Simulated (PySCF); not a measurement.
From one molecule to another.

First species: Allyl acetate, C₅H₈O₂.
InChI=1S/C5H8O2/c1-3-4-7-5(2)6/h3H,1,4H2,2H3

Second species: C₅H₃PS.
Bonds: C1–C2 (triple), C2–C3, C3–C4 (aromatic), C4–P5 (aromatic), P5–C6 (aromatic), C6–S7 (aromatic), C3–S7 (aromatic). Hydrogens: H8 on C1; H9 on C4; H10 on C6.

Levels: PBE0/def2-SVPD for dipole moment, HOMO energy, LUMO energy, HOMO–LUMO gap, static isotropic polarisability and electronic spatial extent ⟨r²⟩ about the centre of nuclear charge; TDDFT PBE0/def2-SVPD for lowest singlet excitation; TDA PBE0/def2-SVPD for lowest triplet excitation (Tamm–Dancoff); GFN2-xTB for rotational constant A and rotational constant C. Geometries: GFN2-xTB. Each species is one conformer at its optimised geometry, gas phase, non-relativistic unless stated; the electronic structure was computed with PySCF and density fitting.

Dipoles, sizes and rotational constants follow the conformer. The torsions of the flexible species, by atom-mapped SMILES:
- `[CH2:1]=[CH:2][CH2:3][O:4][C:5]([CH3:6])=[O:7]`: C1–C2–C3–O4 129°, C2–C3–O4–C5 -85°, C3–O4–C5–C6 180°

Values for the first species:

| Property | Result |
| --- | --- |
| Dipole moment | 1.78 D |
| HOMO energy | -7.77 eV |
| LUMO energy | -0.07 eV |
| HOMO–LUMO gap | 7.70 eV |
| Lowest singlet excitation | 5.94 eV |
| Lowest triplet excitation (Tamm–Dancoff) | 4.42 eV |
| Static isotropic polarisability | 67.7 au |
| Electronic spatial extent ⟨r²⟩ about the centre of nuclear charge | 888 bohr² |
| Rotational constant A | 5.879 GHz |
| Rotational constant C | 1.416 GHz |

Task: Estimate the same properties for the second species, and the change in each.

Result: 
```
                                                         property      first      second  second less first
                                                    dipole moment     1.78 D      0.84 D            -0.94 D
                                                      HOMO energy   -7.77 eV    -6.86 eV           +0.91 eV
                                                      LUMO energy   -0.07 eV    -1.83 eV           -1.76 eV
                                                    HOMO–LUMO gap    7.70 eV     5.03 eV           -2.67 eV
                                        lowest singlet excitation    5.94 eV     4.46 eV           -1.48 eV
                         lowest triplet excitation (Tamm–Dancoff)    4.42 eV     2.83 eV           -1.59 eV
                                  static isotropic polarisability    67.7 au    102.0 au           +34.3 au
electronic spatial extent ⟨r²⟩ about the centre of nuclear charge  888 bohr²  1025 bohr²         +137 bohr²
                                            rotational constant A  5.879 GHz   4.110 GHz         -1.769 GHz
                                            rotational constant C  1.416 GHz   1.053 GHz         -0.363 GHz
```

On the first: No computed singlet falls in the visible range (750 to 380 nm, 1.65 to 3.26 eV); S1 lies 2.68 eV above its blue end.

On the second: In wavenumbers S1 is 36000 cm⁻¹ (1 eV = 8065.54 cm⁻¹). The principal polarisabilities are 59.6, 97.8 and 148.5 au; their mean is the isotropic value.

Timing: of two timed runs behind this (TDDFT PBE0/def2-SVPD; inputs of 10 to 15 atoms), the shorter needed 24 s of wall time and the longer 45 s, on one thread of Arm Neoverse N1 (where recorded). Some hosts were shared, so the times are rough.
